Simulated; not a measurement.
Program: an electronic-structure code. Geometries: PBE0-D4/def2-TZVP. ΔE: electronic, gas phase. CCSD(T)/CBS is the MP2 limit (def2-TZVPP, def2-QZVPP) plus CCSD(T) − MP2 in def2-TZVPP, frozen cores. This one scheme is used for every species. Functionals use def2-TZVPP. B3LYP here is the variant with VWN-RPA as its local correlation; programs differ in this. One conformer a species, not always the lowest.

`BNC(O)F` + H₂ → `BNCO` + H–F  (hydrogenolysis of a C–F bond)

`BNC(O)F`:

Cartesian coordinates in Å:
```
B 1.324 0.621 0.724
N 0.534 -0.157 -0.116
C -0.841 0.070 -0.405
O -1.704 -0.836 0.153
F -0.986 0.039 -1.779
H 2.465 0.311 0.887
H 0.831 1.573 1.252
H 0.924 -0.948 -0.611
H -1.136 1.057 -0.050
H -1.411 -1.729 -0.057
```

H₂:

```xyz
2

H    -0.292   -0.138    0.187
H     0.292    0.138   -0.187
```

`BNCO`:

Cartesian coordinates in Å:
```
B -1.152 -1.066 -0.071
N 0.147 -0.595 -0.194
C 0.546 0.782 -0.297
O 1.321 1.204 0.792
H -2.049 -0.273 -0.056
H -1.339 -2.244 0.018
H 0.925 -1.239 -0.194
H -0.366 1.377 -0.411
H 1.179 0.936 -1.175
H 0.787 1.117 1.588
```

H–F:

Cartesian coordinates in Å:
```
F -0.418 0.185 0.051
H 0.418 -0.185 -0.051
```

```json
{"level": "PBE-D4", "ΔE (kJ/mol)": "-47.7", "difference from CCSD(T)/CBS": "13.7"}
{"level": "r2SCAN-D4", "ΔE (kJ/mol)": "-41.8", "difference from CCSD(T)/CBS": "19.6"}
{"level": "B3LYP-D4", "ΔE (kJ/mol)": "-49.4", "difference from CCSD(T)/CBS": "12.0"}
{"level": "ωB97M-V", "ΔE (kJ/mol)": "-47.3", "difference from CCSD(T)/CBS": "14.1"}
{"level": "B2PLYP", "ΔE (kJ/mol)": "-53.8", "difference from CCSD(T)/CBS": "7.6"}
{"level": "PBE", "ΔE (kJ/mol)": "-49.0", "difference from CCSD(T)/CBS": "12.4"}
{"level": "r2SCAN", "ΔE (kJ/mol)": "-42.1", "difference from CCSD(T)/CBS": "19.3"}
{"level": "PBE0", "ΔE (kJ/mol)": "-54.0", "difference from CCSD(T)/CBS": "7.4"}
{"level": "B3LYP", "ΔE (kJ/mol)": "-51.5", "difference from CCSD(T)/CBS": "9.9"}
{"level": "HF/def2-TZVPP", "ΔE (kJ/mol)": "-52.5", "difference from CCSD(T)/CBS": "8.9"}
{"level": "CCSD/def2-TZVPP", "ΔE (kJ/mol)": "-59.1", "difference from CCSD(T)/CBS": "2.3"}
{"level": "CCSD(T)/def2-TZVPP", "ΔE (kJ/mol)": "-56.5", "difference from CCSD(T)/CBS": "4.9"}
{"level": "HF/def2-QZVPP", "ΔE (kJ/mol)": "-53.4", "difference from CCSD(T)/CBS": "8.0"}
{"level": "MP2/def2-QZVPP", "ΔE (kJ/mol)": "-64.3", "difference from CCSD(T)/CBS": "-2.9"}
{"level": "MP2/CBS(def2)", "ΔE (kJ/mol)": "-66.1", "difference from CCSD(T)/CBS": "-4.7"}
{"level": "CCSD/CBS(def2)", "ΔE (kJ/mol)": "-64.0", "difference from CCSD(T)/CBS": "-2.6"}
{"level": "CCSD(T)/CBS", "ΔE (kJ/mol)": "-61.4", "difference from CCSD(T)/CBS": "0"}
```

Largest T1 diagnostic among the species: 0.013.

In def2-TZVPP, CCSD(T) changes the Hartree–Fock value by −3.9 kJ/mol (the triples alone add +2.6 kJ/mol) and MP2 changes it by −8.7 kJ/mol. From PBE to PBE0 (25 % exact exchange), in def2-TZVPP and without D4, ΔE moves by −5.0 kJ/mol.

CCSD(T)/CBS has its own doubt, a few kJ/mol and more with outer-core shells, so smaller differences from it don't rank the levels.

Wall-clock times of runs on species here (2 to 10 atoms): B97M-V/def2-TZVPP single point (3 runs), 0.15 to 9.5 s each on 2 threads; PBE-D4/def2-TZVPP single point (4 runs), 0.1 to 2.7 s each on 2 to 4 threads; PBE0-D4/def2-TZVP vibrational analysis (3 runs), 0.15 s to 1.9 min each on 2 threads; r2SCAN-D4/def2-TZVPP single point (4 runs), 0.2 to 4.8 s each on 2 to 4 threads; PBE0-D4/def2-TZVP relaxation (4 runs), 0.15 to 27 s each on 2 to 4 threads; CCSD(T)/def2-TZVPP single point (4 runs), 0.1 to 78 s each on 2 to 4 threads. They ran on Arm Neoverse V1 or Arm Neoverse V2 (where recorded). Some hosts were shared, and the program was a development build.
